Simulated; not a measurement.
The numbers below are computed, except where a source is named.
Exchange energies: the exact (Fock) value of the Kohn-Sham orbitals and density-functional approximations, in hartree. Species: Ni16+ [Ne] 3s2; P [Ne] 3s2 3p3; Eu [Xe] 4f7 6s2; Ne [Ne]. Code: a radial shooting solver on a logarithmic mesh with Libxc functionals. Model: non-relativistic Kohn-Sham, exchange-only B88, spin-polarised, spherical densities, point nucleus. Every spin shell is full or empty, so the densities are truly spherical. Functionals are evaluated on that one density, not self-consistently.

functional     Ni16+         P        Eu        Ne
exact       -45.8926  -22.5888  -230.254  -12.0287
LDA          -42.307   -20.767   -220.59   -10.984
B88          -45.885   -22.593   -230.71   -12.086
PBE          -45.630   -22.473   -229.72   -12.016
RPBE         -45.883   -22.605   -230.07   -12.107
OPTX         -45.948   -22.597   -234.14   -12.068
WC           -45.169   -22.228   -228.90   -11.859
AM05         -42.759   -21.000   -221.19   -11.146
SOGGA        -44.291   -21.786   -225.88   -11.606
B86b         -45.914   -22.616   -230.60   -12.100
G96          -45.946   -22.608   -231.53   -12.090
APBE         -46.140   -22.735   -231.25   -12.170
revTPSS      -45.606   -22.497   -228.45   -12.058
SCAN         -45.973   -22.656   -230.76   -12.102
MVS          -45.687   -22.547   -230.61   -12.055

Timing: 4 timed runs behind this needed 0.18 to 0.42 s of wall time each, on one thread (processor not recorded).
